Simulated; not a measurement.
**Nudged elastic band run: FH$_{5}$NO$_{2}$Si**

Input:

```yaml
crystal:
  periodic: [false, false, false]
  atoms:
    - { symbol: Si, position_ang: [-0.030476, 0.691759, 0.029025] }
    - { symbol: H, position_ang: [0.709413, 1.957921, 0.161452] }
    - { symbol: F, position_ang: [0.993277, -0.485209, 0.479952] }
    - { symbol: O, position_ang: [-0.424934, 0.543256, -1.560299] }
    - { symbol: H, position_ang: [-1.194755, -0.017647, -1.733256] }
    - { symbol: O, position_ang: [-1.374135, 0.556435, 0.948595] }
    - { symbol: H, position_ang: [-1.260192, 0.066556, 1.795438] }
    - { symbol: "N", position_ang: [-0.439835, -1.074234, 3.049725] }
    - { symbol: H, position_ang: [0.424162, -1.423213, 2.611957] }
    - { symbol: H, position_ang: [-0.480724, -1.512024, 3.98021] }
magnetization:
  spin_polarized: true
  initial_magnetization: 1
basis:
  gaussian: { orbitals: "6-31G*" }
hamiltonian:
  xc: b3lyp
neb:
  order_check: false
  images: 9
  f_tol: 0.05
  max_iterations: 60
  final_atoms:
    - { symbol: Si, position_ang: [-0.04479917, 0.50717621, -0.63997662] }
    - { symbol: H, position_ang: [0.43694583, 0.49967153, 3.3963918] }
    - { symbol: F, position_ang: [1.35380168, -0.26439214, -0.91238136] }
    - { symbol: O, position_ang: [-0.86053946, 0.49224052, -2.08768542] }
    - { symbol: H, position_ang: [-1.8198178, 0.41677794, -1.97008534] }
    - { symbol: O, position_ang: [-0.9831204, -0.25858216, 0.46784828] }
    - { symbol: H, position_ang: [-0.66616084, -0.24676462, 1.41659408] }
    - { symbol: "N", position_ang: [-0.1030576, -0.31252157, 3.10203995] }
    - { symbol: H, position_ang: [0.49197559, -1.128746, 3.23899235] }
    - { symbol: H, position_ang: [-0.88342683, -0.40125972, 3.75106128] }
  initial_path:
    images:
      - { positions_ang: [[-0.030476, 0.691759, 0.029025], [0.709413, 1.957921, 0.161452], [0.993277, -0.485209, 0.479952], [-0.424934, 0.543256, -1.560299], [-1.194755, -0.017647, -1.733256], [-1.374135, 0.556435, 0.948595], [-1.260192, 0.066556, 1.795438], [-0.439835, -1.074234, 3.049725], [0.424162, -1.423213, 2.611957], [-0.480724, -1.512024, 3.98021]] }
      - { positions_ang: [[-0.07137963, 0.50798586, 0.01622602], [0.58137206, 1.50940099, 0.45851543], [0.91762589, -0.65915699, 0.23081482], [-0.29918198, 0.69051103, -1.37455294], [-1.07848692, 0.35991642, -1.52453662], [-1.47319787, 0.34778093, 0.69547352], [-1.48223518, -0.03984326, 1.54827328], [-0.28963858, -0.92548072, 3.03663853], [0.24111842, -1.23196994, 2.82229202], [-0.1241952, -1.25554432, 3.85365494]] }
      - { positions_ang: [[-0.11228325, 0.32421272, 0.00342704], [0.45333112, 1.06088098, 0.75557887], [0.84197477, -0.83310498, -0.01832235], [-0.17342997, 0.83776606, -1.18880688], [-0.96221884, 0.73747985, -1.31581724], [-1.57226075, 0.13912686, 0.44235203], [-1.70427837, -0.14624253, 1.30110856], [-0.13944216, -0.77672744, 3.02355205], [0.05807484, -1.04072689, 3.03262705], [0.23233361, -0.99906464, 3.72709987]] }
      - { positions_ang: [[-0.15318688, 0.14043958, -0.00937194], [0.32529019, 0.61236097, 1.0526423], [0.76632366, -1.00705298, -0.26745953], [-0.04767795, 0.98502108, -1.00306081], [-0.84595076, 1.11504327, -1.10709786], [-1.67132362, -0.0695272, 0.18923055], [-1.92632155, -0.25264179, 1.05394384], [0.01075425, -0.62797415, 3.01046558], [-0.12496874, -0.84948383, 3.24296207], [0.58886241, -0.74258495, 3.60054481]] }
      - { positions_ang: [[-0.1940905, -0.04333356, -0.02217092], [0.19724925, 0.16384096, 1.34970573], [0.69067254, -1.18100097, -0.51659671], [0.07807406, 1.13227611, -0.81731475], [-0.72968269, 1.4926067, -0.89837848], [-1.77038649, -0.27818127, -0.06389094], [-2.14836474, -0.35904105, 0.80677912], [0.16095067, -0.47922087, 2.99737911], [-0.30801232, -0.65824077, 3.45329709], [0.94539122, -0.48610527, 3.47398975]] }
      - { positions_ang: [[-0.23499413, -0.2271067, -0.0349699], [0.06920831, -0.28467905, 1.64676917], [0.61502143, -1.35494896, -0.76573389], [0.20382608, 1.27953114, -0.63156869], [-0.61341461, 1.87017012, -0.6896591], [-1.86944936, -0.48683534, -0.31701242], [-2.37040792, -0.46544031, 0.5596144], [0.31114709, -0.33046759, 2.98429264], [-0.4910559, -0.46699772, 3.66363212], [1.30192002, -0.22962559, 3.34743469]] }
      - { positions_ang: [[-0.19695514, -0.08025012, -0.15597125], [0.14275581, -0.12780894, 1.99669369], [0.76277748, -1.1368376, -0.79506338], [-0.00904703, 1.12207302, -0.92279204], [-0.85469525, 1.57949169, -0.94574435], [-1.69218357, -0.4411847, -0.16004028], [-2.0295585, -0.42170517, 0.73101034], [0.22830615, -0.32687839, 3.0078421], [-0.2944496, -0.59934737, 3.57870416], [0.86485065, -0.26395242, 3.42816]] }
      - { positions_ang: [[-0.15891615, 0.06660646, -0.27697259], [0.21630332, 0.02906118, 2.34661822], [0.91053353, -0.91872623, -0.82439288], [-0.22192014, 0.96461489, -1.21401538], [-1.09597588, 1.28881325, -1.2018296], [-1.51491778, -0.39553407, -0.00306814], [-1.68870909, -0.37797004, 0.90240627], [0.14546521, -0.32328918, 3.03139156], [-0.0978433, -0.73169703, 3.49377621], [0.42778128, -0.29827924, 3.50888532]] }
      - { positions_ang: [[-0.12087716, 0.21346304, -0.39797393], [0.28985082, 0.1859313, 2.69654275], [1.05828958, -0.70061487, -0.85372237], [-0.43479325, 0.80715677, -1.50523873], [-1.33725652, 0.99813481, -1.45791485], [-1.33765198, -0.34988343, 0.153904], [-1.34785967, -0.3342349, 1.07380221], [0.06262427, -0.31969998, 3.05494103], [0.098763, -0.86404669, 3.40884826], [-0.00928809, -0.33260607, 3.58961064]] }
      - { positions_ang: [[-0.08283817, 0.36031962, -0.51897527], [0.36339833, 0.34280141, 3.04646727], [1.20604563, -0.4825035, -0.88305187], [-0.64766635, 0.64969864, -1.79646208], [-1.57853716, 0.70745638, -1.7140001], [-1.16038619, -0.30423279, 0.31087614], [-1.00701025, -0.29049976, 1.24519814], [-0.02021666, -0.31611077, 3.07849049], [0.29536929, -0.99639634, 3.32392031], [-0.44635746, -0.36693289, 3.67033596]] }
      - { positions_ang: [[-0.04479917, 0.50717621, -0.63997662], [0.43694583, 0.49967153, 3.3963918], [1.35380168, -0.26439214, -0.91238136], [-0.86053946, 0.49224052, -2.08768542], [-1.8198178, 0.41677794, -1.97008534], [-0.9831204, -0.25858216, 0.46784828], [-0.66616084, -0.24676462, 1.41659408], [-0.1030576, -0.31252157, 3.10203995], [0.49197559, -1.128746, 3.23899235], [-0.88342683, -0.40125972, 3.75106128]] }
```

Launched with:

```bash
$ dft run input.yaml --threads 2 --pin off --max-ram 3072MiB --backend cpu --events-out ev --progress --plain --runs-dir out
```

Output, in part (warnings, iteration lines):

```
NEB end point (image 0): max|allowed force component| = 1.191e-2 eV/Å (the criterion of neb.relax_end_points is 1.000e-2)
NEB end point (image 10): max|allowed force component| = 1.889e-2 eV/Å (the criterion of neb.relax_end_points is 1.000e-2)
NEB iter   1: max|band force component| = 4.859e2 eV/Å  barrier→ = 93.0825 eV  barrier← = 93.5520 eV  Δτ_max = 0.1987 Å  (436 SCF iters)
NEB iter   2: max|band force component| = 8.787e1 eV/Å  barrier→ = 23.7649 eV  barrier← = 24.2344 eV  Δτ_max = 0.2000 Å  (321 SCF iters)
NEB iter   3: max|band force component| = 5.583e1 eV/Å  barrier→ = 15.1197 eV  barrier← = 15.5892 eV  Δτ_max = 0.1972 Å  (298 SCF iters)
NEB iter   4: max|band force component| = 2.296e1 eV/Å  barrier→ = 6.7116 eV  barrier← = 7.1811 eV  Δτ_max = 0.1994 Å  (306 SCF iters)
NEB iter   5: max|band force component| = 1.326e1 eV/Å  barrier→ = 3.6229 eV  barrier← = 4.0923 eV  Δτ_max = 0.2000 Å  (298 SCF iters)
NEB iter   6: max|band force component| = 9.169e0 eV/Å  barrier→ = 2.2163 eV  barrier← = 2.6858 eV  Δτ_max = 0.1991 Å  (307 SCF iters)
NEB iter   7: max|band force component| = 9.885e0 eV/Å  barrier→ = 2.1179 eV  barrier← = 2.5874 eV  Δτ_max = 0.2000 Å  (304 SCF iters)
NEB iter   8: max|band force component| = 6.480e0 eV/Å  barrier→ = 1.9377 eV  barrier← = 2.4072 eV  Δτ_max = 0.2000 Å  (297 SCF iters)
NEB iter   9: max|band force component| = 3.872e0 eV/Å  barrier→ = 2.1828 eV  barrier← = 2.6522 eV  Δτ_max = 0.1020 Å  (309 SCF iters)
NEB iter  10: max|band force component| = 4.652e0 eV/Å  barrier→ = 2.1693 eV  barrier← = 2.6387 eV  Δτ_max = 0.0502 Å  (294 SCF iters)
NEB iter  11: max|band force component| = 3.699e0 eV/Å  barrier→ = 1.9412 eV  barrier← = 2.4107 eV  Δτ_max = 0.1013 Å  (286 SCF iters)
NEB iter  12: max|band force component| = 1.101e0 eV/Å  barrier→ = 1.5295 eV  barrier← = 1.9989 eV  Δτ_max = 0.2000 Å  (287 SCF iters)
NEB iter  13: max|band force component| = 1.408e0 eV/Å  barrier→ = 0.9614 eV  barrier← = 1.4309 eV  Δτ_max = 0.2000 Å  (296 SCF iters)
NEB iter  14: max|band force component| = 1.383e0 eV/Å  barrier→ = 0.7234 eV  barrier← = 1.1929 eV  Δτ_max = 0.2000 Å  (292 SCF iters)
NEB iter  15: max|band force component| = 1.408e0 eV/Å  barrier→ = 0.7993 eV  barrier← = 1.2687 eV  Δτ_max = 0.1002 Å  (294 SCF iters)
NEB iter  16: max|band force component| = 7.219e-1 eV/Å  barrier→ = 0.7577 eV  barrier← = 1.2271 eV  Δτ_max = 0.1005 Å  (287 SCF iters)
NEB iter  17: max|band force component| = 5.863e-1 eV/Å  barrier→ = 0.8404 eV  barrier← = 1.3099 eV  Δτ_max = 0.2000 Å  (283 SCF iters)
NEB iter  18: max|band force component| = 1.732e0 eV/Å  barrier→ = 0.9782 eV  barrier← = 1.4477 eV  Δτ_max = 0.1011 Å  (305 SCF iters)
NEB iter  19: max|band force component| = 1.971e0 eV/Å  barrier→ = 0.6174 eV  barrier← = 1.0869 eV  Δτ_max = 0.1006 Å  (284 SCF iters)
NEB iter  20: max|band force component| = 2.038e0 eV/Å  barrier→ = 0.3680 eV  barrier← = 0.8375 eV  Δτ_max = 0.2000 Å  (291 SCF iters)
NEB iter  21: max|band force component| = 3.427e0 eV/Å  barrier→ = 0.1793 eV  barrier← = 0.6488 eV  Δτ_max = 0.1001 Å  (290 SCF iters)
NEB iter  22: max|band force component| = 1.237e0 eV/Å  barrier→ = 0.1330 eV  barrier← = 0.6025 eV  Δτ_max = 0.2000 Å  (280 SCF iters)
NEB iter  23: max|band force component| = 1.075e0 eV/Å  barrier→ = 0.1527 eV  barrier← = 0.6222 eV  Δτ_max = 0.2000 Å  (288 SCF iters)
NEB iter  24: max|band force component| = 1.154e0 eV/Å  barrier→ = 0.2126 eV  barrier← = 0.6821 eV  Δτ_max = 0.1007 Å  (293 SCF iters)
NEB iter  25: max|band force component| = 3.867e-1 eV/Å  barrier→ = 0.2360 eV  barrier← = 0.7055 eV  CI = image 4  Δτ_max = 0.2000 Å  (285 SCF iters)
NEB iter  26: max|band force component| = 6.465e-1 eV/Å  barrier→ = 0.2310 eV  barrier← = 0.7005 eV  CI = image 4  Δτ_max = 0.1009 Å  (286 SCF iters)
NEB iter  27: max|band force component| = 6.516e-1 eV/Å  barrier→ = 0.2343 eV  barrier← = 0.7038 eV  CI = image 4  Δτ_max = 0.0502 Å  (286 SCF iters)
NEB iter  28: max|band force component| = 3.390e-1 eV/Å  barrier→ = 0.2499 eV  barrier← = 0.7193 eV  CI = image 4  Δτ_max = 0.1005 Å  (274 SCF iters)
NEB iter  29: max|band force component| = 3.427e-1 eV/Å  barrier→ = 0.2715 eV  barrier← = 0.7410 eV  CI = image 4  Δτ_max = 0.1999 Å  (278 SCF iters)
NEB iter  30: max|band force component| = 5.569e-1 eV/Å  barrier→ = 0.3858 eV  barrier← = 0.8553 eV  CI = image 4  Δτ_max = 0.1001 Å  (285 SCF iters)
NEB iter  31: max|band force component| = 5.597e-1 eV/Å  barrier→ = 0.4297 eV  barrier← = 0.8992 eV  CI = image 4  Δτ_max = 0.1990 Å  (273 SCF iters)
NEB iter  32: max|band force component| = 6.788e-1 eV/Å  barrier→ = 0.5439 eV  barrier← = 1.0134 eV  CI = image 4  Δτ_max = 0.1988 Å  (281 SCF iters)
NEB iter  33: max|band force component| = 6.567e-1 eV/Å  barrier→ = 0.6272 eV  barrier← = 1.0967 eV  CI = image 4  Δτ_max = 0.1958 Å  (274 SCF iters)
NEB iter  34: max|band force component| = 6.434e-1 eV/Å  barrier→ = 0.7302 eV  barrier← = 1.1997 eV  CI = image 4  Δτ_max = 0.2000 Å  (278 SCF iters)
NEB iter  35: max|band force component| = 5.990e-1 eV/Å  barrier→ = 0.7823 eV  barrier← = 1.2517 eV  CI = image 4  Δτ_max = 0.2000 Å  (286 SCF iters)
NEB iter  36: max|band force component| = 6.737e-1 eV/Å  barrier→ = 0.7750 eV  barrier← = 1.2445 eV  CI = image 4  Δτ_max = 0.2000 Å  (284 SCF iters)
NEB iter  37: max|band force component| = 7.585e-1 eV/Å  barrier→ = 0.5974 eV  barrier← = 1.0669 eV  CI = image 4  Δτ_max = 0.0999 Å  (284 SCF iters)
NEB iter  38: max|band force component| = 7.293e-1 eV/Å  barrier→ = 0.5120 eV  barrier← = 0.9815 eV  CI = image 4  Δτ_max = 0.1024 Å  (275 SCF iters)
NEB iter  39: max|band force component| = 7.143e-1 eV/Å  barrier→ = 0.4313 eV  barrier← = 0.9008 eV  CI = image 4  Δτ_max = 0.0998 Å  (279 SCF iters)
NEB iter  40: max|band force component| = 5.992e-1 eV/Å  barrier→ = 0.3844 eV  barrier← = 0.8539 eV  CI = image 4  Δτ_max = 0.1999 Å  (269 SCF iters)
NEB iter  41: max|band force component| = 3.595e-1 eV/Å  barrier→ = 0.3025 eV  barrier← = 0.7720 eV  CI = image 4  Δτ_max = 0.1997 Å  (278 SCF iters)
NEB iter  42: max|band force component| = 3.250e-1 eV/Å  barrier→ = 0.2642 eV  barrier← = 0.7337 eV  CI = image 4  Δτ_max = 0.2000 Å  (279 SCF iters)
NEB iter  43: max|band force component| = 5.854e-1 eV/Å  barrier→ = 0.2427 eV  barrier← = 0.7122 eV  CI = image 4  Δτ_max = 0.1022 Å  (276 SCF iters)
NEB iter  44: max|band force component| = 2.466e-1 eV/Å  barrier→ = 0.2328 eV  barrier← = 0.7023 eV  CI = image 4  Δτ_max = 0.2000 Å  (280 SCF iters)
NEB iter  45: max|band force component| = 3.745e-1 eV/Å  barrier→ = 0.2416 eV  barrier← = 0.7111 eV  CI = image 4  Δτ_max = 0.1021 Å  (283 SCF iters)
NEB iter  46: max|band force component| = 6.470e-1 eV/Å  barrier→ = 0.2484 eV  barrier← = 0.7179 eV  CI = image 4  Δτ_max = 0.0503 Å  (285 SCF iters)
NEB iter  47: max|band force component| = 5.543e-1 eV/Å  barrier→ = 0.2500 eV  barrier← = 0.7195 eV  CI = image 4  Δτ_max = 0.1011 Å  (271 SCF iters)
NEB iter  48: max|band force component| = 5.902e-1 eV/Å  barrier→ = 0.2581 eV  barrier← = 0.7276 eV  CI = image 4  Δτ_max = 0.2000 Å  (280 SCF iters)
NEB iter  49: max|band force component| = 3.418e-1 eV/Å  barrier→ = 0.2511 eV  barrier← = 0.7206 eV  CI = image 4  Δτ_max = 0.2000 Å  (283 SCF iters)
NEB iter  50: max|band force component| = 3.256e-1 eV/Å  barrier→ = 0.2380 eV  barrier← = 0.7075 eV  CI = image 4  Δτ_max = 0.2000 Å  (288 SCF iters)
NEB iter  51: max|band force component| = 2.573e-1 eV/Å  barrier→ = 0.2313 eV  barrier← = 0.7008 eV  CI = image 4  Δτ_max = 0.1999 Å  (285 SCF iters)
NEB iter  52: max|band force component| = 5.616e-1 eV/Å  barrier→ = 0.2291 eV  barrier← = 0.6986 eV  CI = image 4  Δτ_max = 0.1007 Å  (288 SCF iters)
NEB iter  53: max|band force component| = 6.581e-1 eV/Å  barrier→ = 0.2256 eV  barrier← = 0.6951 eV  CI = image 4  Δτ_max = 0.1003 Å  (278 SCF iters)
NEB iter  54: max|band force component| = 5.505e-1 eV/Å  barrier→ = 0.2224 eV  barrier← = 0.6918 eV  CI = image 4  Δτ_max = 0.0992 Å  (279 SCF iters)
NEB iter  55: max|band force component| = 2.845e0 eV/Å  barrier→ = 0.2893 eV  barrier← = 0.7587 eV  CI = image 5  Δτ_max = 0.0995 Å  (275 SCF iters)
NEB iter  56: max|band force component| = 1.991e0 eV/Å  barrier→ = 0.2488 eV  barrier← = 0.7183 eV  CI = image 5  Δτ_max = 0.1991 Å  (280 SCF iters)
NEB iter  57: max|band force component| = 2.121e0 eV/Å  barrier→ = 0.2560 eV  barrier← = 0.7254 eV  CI = image 4  Δτ_max = 0.2000 Å  (288 SCF iters)
NEB iter  58: max|band force component| = 1.008e0 eV/Å  barrier→ = 0.2240 eV  barrier← = 0.6935 eV  CI = image 4  Δτ_max = 0.2000 Å  (282 SCF iters)
NEB iter  59: max|band force component| = 9.741e-1 eV/Å  barrier→ = 0.2598 eV  barrier← = 0.7293 eV  CI = image 4  Δτ_max = 0.1006 Å  (280 SCF iters)
NEB iter  60: max|band force component| = 5.796e-1 eV/Å  barrier→ = 0.2405 eV  barrier← = 0.7100 eV  CI = image 4  Δτ_max = 0.1992 Å  (276 SCF iters)
Error: NEB band did not converge after 60 iterations: max|band force component| = 5.80e-1 eV/Å (threshold 5.0e-2); raise `neb.max_iterations` in a new run, which can start from the last band evaluated (`neb.initial_path`, with `crystal.atoms` and `neb.final_atoms` set to its first and last images), …
```

The run ended unconverged. The band didn't meet its force threshold, so its energies are provisional: the largest band force was still 0.58 eV/Å, and over the last iterations the top moved between 0.22 and 0.26 eV. Neighbouring images lie up to 2.4 Å apart, so the band is torn or far too coarse.

Final band (atoms are numbered from 1 in the order of the input):

```
image  path coordinate (Å)  energy (eV)  Si1–H2 (Å)  H2–N8 (Å)
    0                 0.00        0.000        1.47       4.34
    1                 1.81        0.033        1.47       4.48
    2                 3.63        0.035        1.48       4.43
    3                 5.44        0.081        1.48       3.81
    4                 7.25        0.241        1.46       3.40
    5                 9.64       -0.288        2.79       1.02
    6                12.06       -0.041        3.98       1.01
    7                14.48       -0.460        4.57       1.02
    8                16.91        0.031        4.66       1.02
    9                19.35        0.041        3.18       1.01
   10                21.78       -0.469        4.07       1.02
```

Run time: 11 min on 2 threads of AMD EPYC 9R45 96-Core Processor (Zen 5) (shared host), peak memory 0.3 GiB.
